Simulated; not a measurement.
PBE against PBE0 for C2H6GaN (SMILES C/N=[CH]\[GaH2]), multiplicity 1. Each level is taken at its own relaxed geometries (where no basis is named, def2-TZVP; DFT functionals carry a dispersion term only where D3 is named).

The structure compared is the lowest at PBE0 among those that both levels reach and that pass the checks made (modes over 15 cm⁻¹, clear bonding, no singlet with degenerate open orbitals and, where defined, T1 under 0.022 for singlets or 0.03 for open shells and <S²> within 0.1 of the pure value). Its geometry at PBE0:

```xyz
10

C     -1.4043    -0.2534     0.4184
N     -0.9275     1.0153    -0.0454
C      0.2887     1.1132    -0.3746
Ga     1.6442    -0.3650    -0.3100
H     -1.8053    -0.1540     1.4307
H     -0.6214    -1.0432     0.4370
H     -2.2188    -0.6029    -0.2219
H      0.6010     2.1068    -0.7224
H      2.5391    -0.5616     0.9675
H      1.9043    -1.2553    -1.5793
```
Charge 0, spin multiplicity 1.

```
quantity                                                                                                                                            PBE   PBE0  PBE − PBE0
------------------------------------------------------------------------------------------------------------------------------------------------  -----  -----  ----------
lost C–H, C–H, C–H, N–C; formed C–C, N–H, N–H, N–H (bonds: 1 C–C, 1 C–Ga, 1 C–H, 1 C–N, 2 Ga–H, 3 H–N) (Cs) above C[N][CH][GaH2] (Cs) (kcal/mol)   48.3   49.2        -0.8
[H][Ga]1[CH2][N]1C (Cs) above C[N][CH][GaH2] (Cs) (kcal/mol)                                                                                        7.8    8.4        -0.6
mean C–Ga bond (Å)                                                                                                                                2.023  2.007      +0.017
mean C–H bond (Å)                                                                                                                                 1.108  1.099      +0.008
mean Ga–H bond (Å)                                                                                                                                1.583  1.572      +0.011
shortest N–C bond (Å)                                                                                                                             1.274  1.264      +0.011
longest N–C bond (Å)                                                                                                                              1.442  1.432      +0.009
highest mode (cm⁻¹)                                                                                                                                3027   3115         -88
harmonic zero-point energy (kcal/mol)                                                                                                             42.80  44.41       -1.61
```

Energy differences are electronic, without zero-point terms. The ab initio and DFT runs are restricted. Only some starts were tried; other isomers or loose complexes may lie lower. Modes are matched by rank, not by symmetry. 

PBE0 is itself an approximate functional, so these are differences between two approximations. Differences are taken before rounding.
The multiplicity was held at 1; other spin states were not compared, and one may lie lower.
Bonds are judged by distance (1.2 times the sum of covalent radii, 1.32 for bridging hydrogen, 1.5 where pieces are held stiffly; atoms across a flat four-ring of two O, N, S or halogen bridges, and doubly bridged s-block atoms, are not joined).
